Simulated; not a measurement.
CuF, charge -1, doublet, geometry from GFN2-xTB (such geometries of metal compounds can be far from the true shape) (the multiplicity is a formal guess) (a gas-phase anion, which may not be bound at this level).

Here is a job for the program.
Input:
```yaml
crystal:
  periodic: [false, false, false]
  atoms:
    - {symbol: Cu, position_ang: [-0.00000000, -0.00000000, -0.36515679]}
    - {symbol: F, position_ang: [0.00000000, 0.00000000, 1.17661631]}
basis:
  gaussian:
    orbitals: STO-3G
hamiltonian:
  xc: hf
total_charge: -1
correlation: {active_space: {window: {electrons: 3, orbitals: 3}}}
magnetization: {spin_polarized: false, initial_magnetization: 1}
```

**Question.** What does this run give for the number of basis functions and the CASSCF total energy?

**Answer.** 
```
Quantity                           Value
-------------------------  -------------
number of basis functions             23
total energy               -1718.3946 Eh
```

The CASSCF(3,3) state is a doublet with three open shells (natural occupations 1.10, 1.00 and 0.90), unlike the restricted SCF reference with its one unpaired electron. A gas-phase anion may not be bound at this level; its values then depend on the basis.
